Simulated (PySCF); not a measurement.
Open-shell species derived from `N#C[SiH]1CCC1`. All by UKS B3LYP (pcH-1 on C H N Si) in PySCF, non-relativistic with spin–orbit coupling as a perturbation, on GFN2-xTB geometries; isolated species, one conformer each; SCF stability not tested. Couplings are magnitudes for isotopes of over 50 % abundance, averaged over nuclei equivalent by connectivity (but not across a short bond from an atom whose three angles sum to over 350°); populations are Mulliken's. The geometries weren't refined by DFT: couplings that depend on bond lengths, twists or pyramidal angles can differ widely from those at the functional's own minimum, by a factor of two or more for some ions and for spin on atoms past the first row.

```
          species                change   ⟨S²⟩      g1      g2      g3           largest spin population on                                                            largest couplings
N#C[Si@H]1[CH]CC1  H removed from sp3 C  0.754  2.0021  2.0026  2.0032  carbon bonded to C, Si and H (0.97)  1 × 1H 131 MHz, 1 × 1H 127 MHz, 1 × 1H 56 MHz, 1 × 1H 43 MHz, and 2 smaller
 N#C[SiH]1C[CH]C1  H removed from sp3 C  0.754  2.0020  2.0029  2.0030    carbon bonded to 2 C and H (1.01)                   2 × 1H 140 MHz, 2 × 1H 96 MHz, 1 × 1H 63 MHz, 1 × 1H 2 MHz
```

**Question.** Predict the same entries for `N#C[Si]1CCC1` [radical] (H removed from Si).

**Answer.** ⟨S²⟩: 0.753; g1: 2.0019; g2: 2.0031; g3: 2.0033; largest spin population on: silicon bonded to 3 C (0.82); largest couplings: 2 × 1H 15 MHz, 4 × 1H 13 MHz, 1 × 14N 3 MHz. Largest spin populations (Mulliken): Si3 (+0.82) and N1 (+0.12). Si3 is the only atom above +0.15. The angles at Si3 add up to 314.7°, so it is pyramidal. (Numbering: [N:1]#[C:2][Si:3]1[CH2:4][CH2:5][CH2:6]1 (hydrogens: H7, H8 on C4; H9, H10 on C5; H11, H12 on C6).)

**Question.** How many first-order lines does each doublet give under fast tumbling, over what width, and where is its centre at 9.5 GHz?

**Answer.** 
```csv
species,lines,width (mT),centre (mT)
N#C[Si]1CCC1,45,3.1,338.91
N#C[Si@H]1[CH]CC1,64,12.9,338.93
N#C[SiH]1C[CH]C1,36,19.1,338.93
```

Splittings under 0.05 mT aren't counted.

Means can hide wide spreads in the frozen geometry: N#C[Si]1CCC1, 2 × 1H from 9 to 21 MHz (mean 15).

Run times: 3 timed runs behind this (inputs of 12 atoms) needed 37 to 41 s of wall time each, on one thread of Arm Neoverse V1 or Arm Neoverse V2. The hosts were shared, so the times are rough.
